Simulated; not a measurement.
CH4AlFS, SMILES `C[S][AlH][F]`. The species carries charge 0 and has multiplicity 1.

| atom | x (Å) | y (Å) | z (Å) |
| --- | --- | --- | --- |
| C1 | -0.306 | -0.023 | -1.339 |
| S2 | -1.229 | -0.445 | 0.177 |
| Al3 | 0.287 | -0.003 | 1.647 |
| F4 | -0.077 | -0.230 | 3.237 |
| H5 | 0.708 | 0.317 | -1.122 |
| H6 | -0.254 | -0.907 | -1.972 |
| H7 | -0.839 | 0.768 | -1.863 |
| H8 | 1.711 | 0.525 | 1.236 |

Question: List the harmonic frequencies (cm⁻¹, unscaled) at PBE0-D4/def2-TZVP. (An estimate is asked.)

Answer: the program gave: 83, 119, 142, 226, 471, 516, 651, 722, 852, 976, 985, 1355, 1467, 1479, 1967, 3064, 3151, 3166.

Question: Is this a minimum?

Answer: Yes, all 18 modes are real.

Question: Give the ideal-gas thermochemistry at 298.15 K and 1 bar (rigid rotor, harmonic oscillator; point group Cs, symmetry number 1).

Answer: Zero-point energy 128.0 kJ/mol; H(298) − E = 147.1 kJ/mol; entropy 333.6 J/(mol·K), of which translation 165.5, rotation 109.3, vibration 58.8; G(298) − E = 47.6 kJ/mol. Modes under 100 cm⁻¹ are hindered rotations or soft bends, so the harmonic entropy is rough.

Wall-clock times of runs on this molecule (8 atoms): PBE0-D4/def2-TZVP relaxation, 20 s; PBE0-D4/def2-TZVP vibrational analysis, 76 s. They ran on 2 threads (processor not recorded). The program was a development build.
